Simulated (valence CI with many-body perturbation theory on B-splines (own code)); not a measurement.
## Level structure of Ds28+

Computed by relativistic CI+MBPT: four valence electrons over a frozen Dirac-Fock core [Xe] 4f14 5d10, a basis of 8 s, 8 p, 9 d, 9 f, 6 g, 3 h, 2 i functions for each j, with the one-electron correlation potential Σ1 (screened to all orders), the two-electron term Σ2, the three-electron term Σ3, Breit, model QED; selected single and double excitations, second order for the rest, scaled by the run's own slope (own B-spline code, finite nucleus).

No measured spectrum was set against this ion. As an estimate, large intervals hold to a few tenths of a per cent, small ones and those within an open d or f shell to about a per cent. Core correlation moves these levels by up to 20000 cm⁻¹, and in measured spectra 5 to 20 % of such shifts remained as error; rates that hang on mixing are uncertain with them. The start configuration was taken from a lighter ion of the sequence.

Levels 1 to 45 of 64, with energies above the lowest level, (5f5/2^4) J=4. "Leading %" is the weight of the configuration and term that name the level; weights of strongly mixed levels are sums over their largest components and can fall short. In the jj column 3d3/2^4 stands for four electrons in 3d with j = 3/2. Lifetimes count E1, E2, E3, M1 and M2 decay at the calculated energies, and are blank where another channel may lead or the interval is too uncertain; long ones can be off by a factor of two.

```
No.  Configuration  Term  J  E (cm⁻¹)  Leading %                Leading jj  Lifetime
  1            5f4    5I  4       0.0         45            5f5/2^4 (91 %)          
  2         5f3.6s   5I°  4     14775         68         5f5/2^3 6s (94 %)   15.9 ms
  3            5f4    3F  2     19621         37            5f5/2^4 (96 %)     122 s
  4         5f3.6s   5I°  5     26684         37         5f5/2^3 6s (92 %)   8.59 ms
  5         5f3.6s   5F°  1     42985         45         5f5/2^3 6s (93 %)    187 μs
  6            5f4    5I  5     45914         73      5f5/2^3 5f7/2 (94 %)    261 μs
  7         5f3.6s   3D°  2     47974         29         5f5/2^3 6s (93 %)    147 μs
  8            5f4    5I  4     58358         32      5f5/2^3 5f7/2 (88 %)    248 μs
  9         5f3.6s   5G°  2     58392         55         5f5/2^3 6s (90 %)    908 μs
 10            5f4    3P  0     59794         56            5f5/2^4 (93 %)   15.0 ms
 11            5f4    5F  1     61486         63      5f5/2^3 5f7/2 (97 %)    602 μs
 12            5f4    3K  6     63686         39      5f5/2^3 5f7/2 (86 %)   5.85 ms
 13         5f3.6s   5G°  3     65555         28         5f5/2^3 6s (88 %)    127 μs
 14            5f4    3G  3     67913         40      5f5/2^3 5f7/2 (97 %)    696 μs
 15            5f4    3K  7     68530         36      5f5/2^3 5f7/2 (93 %)    498 ms
 16            5f4    5G  2     68849         42      5f5/2^3 5f7/2 (97 %)    366 μs
 17            5f4    5G  3     70829         44      5f5/2^3 5f7/2 (98 %)    244 μs
 18            5f4    3M  8     71670         31      5f5/2^3 5f7/2 (96 %)    3.47 s
 19         5f3.6s   5I°  6     72558         74   5f5/2^2 5f7/2 6s (94 %)    263 μs
 20         5f3.6s   5I°  5     75274         54   5f5/2^2 5f7/2 6s (90 %)    194 μs
 21            5f4    3P  2     76113         30      5f5/2^3 5f7/2 (92 %)    854 μs
 22        5f2.6s2    3H  4     78199         77       5f5/2^2 6s^2 (94 %)    113 μs
 23            5f4    3G  5     83953         25      5f5/2^3 5f7/2 (90 %)    293 μs
 24         5f3.6s   3G°  4     86786         33   5f5/2^2 5f7/2 6s (94 %)    100 μs
 25         5f3.6s   5F°  2     90070         41   5f5/2^2 5f7/2 6s (96 %)    349 μs
 26         5f3.6s   5F°  3     90977         50   5f5/2^2 5f7/2 6s (97 %)   42.0 μs
 27         5f3.6s   3I°  5     92401         42   5f5/2^2 5f7/2 6s (99 %)   92.9 μs
 28        5f2.6s2    3F  2     92770         67       5f5/2^2 6s^2 (92 %)   32.0 μs
 29            5f4    3F  4     94222         25      5f5/2^3 5f7/2 (85 %)   1.60 ms
 30         5f3.6s   5I°  7     94841         48   5f5/2^2 5f7/2 6s (82 %)   1.32 ms
 31         5f3.6s   5F°  1    101180         33   5f5/2^2 5f7/2 6s (93 %)   42.3 μs
 32         5f3.6s   3K°  6    101680         58   5f5/2^2 5f7/2 6s (97 %)    597 μs
 33            5f4    5D  1    101940         64      5f5/2^3 5f7/2 (95 %)    191 μs
 34         5f3.6s   5F°  4    102680         36   5f5/2^2 5f7/2 6s (90 %)   11.3 μs
 35         5f3.6s   3F°  2    103130         27   5f5/2^2 5f7/2 6s (91 %)   24.0 μs
 36            5f4    5I  6    104600         52    5f5/2^2 5f7/2^2 (88 %)    129 μs
 37         5f3.6s   3G°  3    105260         41   5f5/2^2 5f7/2 6s (92 %)   12.0 μs
 38         5f3.6s   5G°  4    106520         57   5f5/2^2 5f7/2 6s (92 %)   28.4 μs
 39            5f4    5G  4    107510         24      5f5/2^3 5f7/2 (73 %)    166 μs
 40         5f3.6s   3K°  8    108950         44   5f5/2^2 5f7/2 6s (84 %)    167 μs
 41         5f3.6s   5D°  0    110910         68  5f5/2^2 5f7/2 6s (100 %)   38.2 μs
 42         5f3.6s   5G°  3    111880         23   5f5/2^2 5f7/2 6s (92 %)   14.8 μs
 43            5f4    3H  6    113330         32      5f5/2^3 5f7/2 (84 %)   82.9 μs
 44            5f4    5I  7    113780         52    5f5/2^2 5f7/2^2 (87 %)    247 μs
 45         5f3.6s   5D°  2    115410         44   5f5/2^2 5f7/2 6s (98 %)   33.9 μs
```

Where two levels of one J and parity lie close, their mixing, g and order are uncertain.

The ionisation energy to 5f3 4I°_9/2 of the next ion comes out as 743.74 eV. All 64 levels together are meant to be complete up to 133660 cm⁻¹.

Time and hardware: the run behind this took 8.1 min of wall time on one thread of Intel Xeon at 2.3 GHz. The host was shared with other jobs, which can slow a run.
